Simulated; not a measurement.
Isolated molecules relaxed with PBE0-D4/def2-TZVP; ΔE leaves out vibrations. CCSD(T)/CBS adds triple-zeta CCSD(T) − MP2 to the extrapolated MP2 energy (def2 sets, frozen cores). DFT in def2-TZVPP. HSE06 is defined as in plane-wave codes. def2 core potentials past Kr. For Br, In outer-core shells are correlated without core-valence functions, which leaves a few kJ/mol of doubt a bond. Scalar relativity is left out up to krypton. Each species was taken in one conformer, which may not be the lowest.

Consider the redistribution: `C[O][In]([F])[SH]` + `NBBr` → `C[O][In]([NH2])[SH]` + `FBBr`.

`C[O][In]([F])[SH]`:

Z-matrix (Å, degrees):
```
C
O 1 1.412
H 1 1.095 2 109.1
H 1 1.096 2 113.7 3 120.5
H 1 1.096 2 109.9 3 -118.4
In 2 1.961 1 121.8 3 -129.0
S 6 2.345 2 127.7 1 -178.3
F 6 1.948 2 111.8 1 2.3
H 7 1.345 6 92.1 2 0.5
```

`NBBr`:

Cartesian coordinates in Å:
```
N 0.144 0.200 -0.741
B 0.045 -0.269 0.553
Br -1.380 0.364 1.692
H 0.871 -0.104 -1.365
H -0.496 0.868 -1.137
H 0.816 -1.059 0.998
```

`C[O][In]([NH2])[SH]`:

Cartesian coordinates in Å:
```
C 1.332 1.252 0.848
O 0.112 0.587 1.017
In -0.632 -0.616 -0.374
N -2.305 -1.601 0.137
S 0.637 -0.900 -2.362
H 1.528 1.858 1.740
H 1.332 1.935 -0.015
H 2.182 0.564 0.728
H -2.865 -1.147 0.845
H -2.904 -1.893 -0.621
H 1.582 -0.040 -1.943
```

`FBBr`:

Cartesian coordinates in Å:
```
F 0.014 -0.390 1.317
B -0.152 -0.031 0.070
Br 1.380 0.385 -0.984
H -1.242 0.036 -0.403
```

```
             level  ΔE (kJ/mol)
       LDA (SPW92)         46.9
            PBE-D4         51.1
      CAM-B3LYP-D4         51.3
          PBE-QIDH         46.5
             HSE06         50.6
     HF/def2-TZVPP         49.8
CCSD(T)/def2-TZVPP         40.7
    MP2/def2-QZVPP         42.5
```

(1) What does CCSD(T)/CBS give? (An estimate is asked.)

Largest T1 diagnostic among the species: 0.016.

## Answers

(1) The calculation gave: +44.4 kJ/mol. The listed levels differ from it by 2.5, 6.7, 6.9, 2.1, 6.2, 5.4, -3.7, -1.9 kJ/mol.

In def2-TZVPP, CCSD(T) changes the Hartree–Fock value by −9.1 kJ/mol (the triples alone add −0.7 kJ/mol) and MP2 changes it by −9.9 kJ/mol. At CCSD(T), def2-SVP lies +8.3 kJ/mol from the extrapolated value and def2-TZVPP −3.6 kJ/mol. Leaving LDA and LC-ωPBE aside and taking each functional with its dispersion term where it has one, the values, not all of them listed here, spread over 5.5 kJ/mol, from PBE-QIDH to revPBE-D4. LDA lies −5.8 kJ/mol from PBE without D4.

CCSD(T)/CBS has its own doubt, a few kJ/mol and more with outer-core shells, so smaller differences from it don't rank the levels.

Wall-clock times of runs on species here (4 to 11 atoms): revPBE-D4/def2-TZVPP single point (4 runs), 1.2 to 6 s each on 2 to 4 threads; PBE0-D4/def2-TZVPP single point (4 runs), 1.6 to 8.5 s each on 2 to 4 threads; LC-wPBE/def2-TZVPP single point (3 runs), 2.1 to 6.5 s each on 2 to 4 threads; CCSD(T)/def2-QZVPP single point, 12 s on one NVIDIA H100 GPU, with 2 threads; PBE0-D4/def2-TZVP relaxation (4 runs), 11 s to 4 min each on 2 to 4 threads; PBE0-D4/def2-TZVP vibrational analysis (4 runs), 47 s to 6.7 min each on 2 to 4 threads. The processor was Intel Xeon at 2.8 GHz (where recorded). Some hosts and some GPUs were shared with other jobs. The program was a development build.
